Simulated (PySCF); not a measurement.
# Finite-field polarisability of Sn²⁺ (tin, charge +2)

[Kr] 4d10 5s2, closed-shell 1S. Computed with PySCF 2.14 in x2c-TZVPPall with one added diffuse shell each of s, p, d, f type (9s7p5d3f, 76 functions), with the spin-free X2C one-electron Hamiltonian (Gaussian nucleus). Frozen: [Kr] 4d10. Energy changes in a uniform field (μhartree):

| axis | F (au) | HF | MP2 | CCSD | CCSD(T) |
| --- | --- | --- | --- | --- | --- |
| x | 0.0034 | -102.557 | -99.533 | -97.556 | -97.556 |
| x | 0.0068 | -410.252 | -398.163 | -390.265 | -390.265 |

(1) Derive α along x at CCSD(T) from the two fields.

(2) And the mean polarisability at each level?

## Answers

(1) With ΔE = −αF²/2 − γF⁴/24, α = −(16 ΔE(F) − ΔE(2F))/(6F²) = 16.88 bohr³.

(2) HF 17.74, MP2 17.22, CCSD 16.88, CCSD(T) 16.88 bohr³.
